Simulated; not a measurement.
Reaction (redistribution): `[F][Ge]([F])([Cl])[SeH]` + `COB(F)Cl` → `C[O][Ge]([F])([Cl])[SeH]` + `FB(F)Cl`

Gas-phase electronic energies from the program, PBE0-D4/def2-TZVP geometries. CCSD(T)/CBS adds triple-zeta CCSD(T) − MP2 to the extrapolated MP2 energy (def2 sets, frozen cores). Functionals use def2-TZVPP. B3LYP here is the variant with VWN-RPA as its local correlation; programs differ in this. For Ge, Se outer-core shells are correlated without core-valence functions, which leaves a few kJ/mol of doubt a bond. Scalar relativity is left out up to krypton. Each species was taken in one conformer, which may not be the lowest.

`[F][Ge]([F])([Cl])[SeH]`:

Cartesian coordinates in Å:
```
F -1.798 -1.034 0.354
Ge -0.415 -0.027 0.265
F 0.099 0.167 1.889
Cl -1.010 1.893 -0.391
Se 1.143 -1.104 -1.054
H 1.979 0.105 -1.062
```

`COB(F)Cl`:

Z-matrix (Å, degrees):
```
C
O 1 1.414
H 1 1.091 2 111.7
H 1 1.091 2 108.6 3 -120.9
H 1 1.090 2 108.2 3 120.8
B 2 1.333 1 126.0 3 5.7
Cl 6 1.765 2 124.1 1 -0.3
F 6 1.320 2 118.3 1 179.8
```

`C[O][Ge]([F])([Cl])[SeH]`:

Z-matrix (Å, degrees):
```
C
O 1 1.421
H 1 1.093 2 111.6
H 1 1.091 2 107.0 3 119.1
H 1 1.094 2 111.4 3 -122.2
Ge 2 1.747 1 119.8 3 59.4
Cl 6 2.131 2 112.0 1 61.0
F 6 1.729 2 106.3 1 -52.6
Se 6 2.309 2 110.3 1 -175.1
H 9 1.471 6 89.8 2 41.8
```

`FB(F)Cl`:

Z-matrix (Å, degrees):
```
B
F 1 1.310
Cl 1 1.740 2 120.5
F 1 1.310 2 119.0 3 180.0
```

(1) Is it downhill or uphill in electronic energy at CCSD(T)/CBS, and by how much? (Best estimate.)

(2) What do these levels give: PBE-D4, PBE0-D4, ωB97M-V, B3LYP, HF/def2-TZVPP, CCSD(T)/def2-TZVPP? (Estimate.)

Largest T1 diagnostic among the species: 0.012.

## Answers

(1) Computed: Uphill: ΔE = +13.0 kJ/mol.

(2) The program gave: PBE-D4 18.4, PBE0-D4 17.6, ωB97M-V 17.0, B3LYP 20.3, HF/def2-TZVPP 16.5, CCSD(T)/def2-TZVPP 11.3 kJ/mol.

In def2-TZVPP, CCSD(T) changes the Hartree–Fock value by −5.2 kJ/mol (the triples alone add −0.6 kJ/mol) and MP2 changes it by −5.9 kJ/mol.

Wall-clock times of runs on species here (4 to 10 atoms): PBE-D4/def2-TZVPP single point (4 runs), 1.2 to 2.6 s each on 2 to 4 threads, plus one NVIDIA H100 GPU for one of the runs; B97M-V/def2-TZVPP single point (3 runs), 3.8 to 6.5 s each on 2 to 4 threads; PBE0-D4/def2-TZVP relaxation (4 runs), 7.5 to 47 s each on 2 to 4 threads, plus one NVIDIA H100 GPU for one of the runs; PBE0-D4/def2-TZVP vibrational analysis (3 runs), 17 s to 1.9 min each on 2 to 4 threads. The processor was AMD EPYC 7R13 (where recorded). Some hosts and some GPUs were shared, so the times are rough. The program was a development build.
